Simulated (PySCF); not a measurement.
Ionisation of dimethylphenylphosphine

System: dimethylphenylphosphine, `CP(C)c1ccccc1` (C8H11P). Numbering: `[CH3:1][P:2]([CH3:3])[c:4]1[cH:5][cH:6][cH:7][cH:8][cH:9]1` These are map numbers, not IUPAC locants.

These are calculated values, ωB97X-D3(BJ)/ma-def2-SVP in PySCF (grid level 2) at geometries from PBE0-D3(BJ)/def2-SVP. ωB97X-D3(BJ) is ωB97X-V with D3(BJ) in place of VV10. Zero-point and thermal terms (298.15 K, 1 bar) come from unscaled GFN2-xTB harmonic frequencies, with soft modes damped to free rotors in the entropy. These were taken at the GFN2-xTB minima.

Frontier levels of the parent: HOMO -8.42 eV, LUMO 1.33 eV.

Oxidation to the radical cation:
```
Vertical ionisation energy (electronic)              : 8.15 eV
Adiabatic ionisation energy (with zero-point energy) : 7.48 eV
Adiabatic, electronic part                           : 7.53 eV
Vertical gap at the product's structure              : 6.80 eV
Inner reorganisation energy (four-point)             : 1349 meV
Relaxation of product / of parent                    : 622 / 727 meV
⟨S²⟩ of the product                                  : 0.770
Largest spin populations                             : P2 0.72, C7 0.14, C5 0.11, C9 0.11
Largest changes of atomic charge                     : P2 0.47
Distances that move most (Å)                         : P2–C4 1.839 → 1.760; C1–P2 1.850 → 1.802; P2–C3 1.850 → 1.802; C4–C9 1.403 → 1.413
Potential in dichloromethane                         : 5.64 V absolute (solvation -18 → -193 kJ/mol)
```

Solvents are IEF-PCM continua (electrostatics only, gas-phase structures); absolute potentials refer to an electron at rest in vacuum.

Measured values (NIST Chemistry WebBook, evaluated or the median of agreeing entries): vertical ionisation energy 8.38 eV (computed 8.15, difference -0.23); adiabatic ionisation energy 7.70 eV (computed 7.48, difference -0.21).

Note: ma-def2-SVP is a small basis, whose errors can reach tens of kJ/mol.

Differences come from unrounded values, so a last digit can differ from that of the printed terms.

Timing: the PySCF run behind this (20 atoms in its input) took 9.1 min of wall time on one thread of Arm Neoverse V1, with a peak memory of 1.3 GiB. The host was shared with other jobs, which can slow a run.
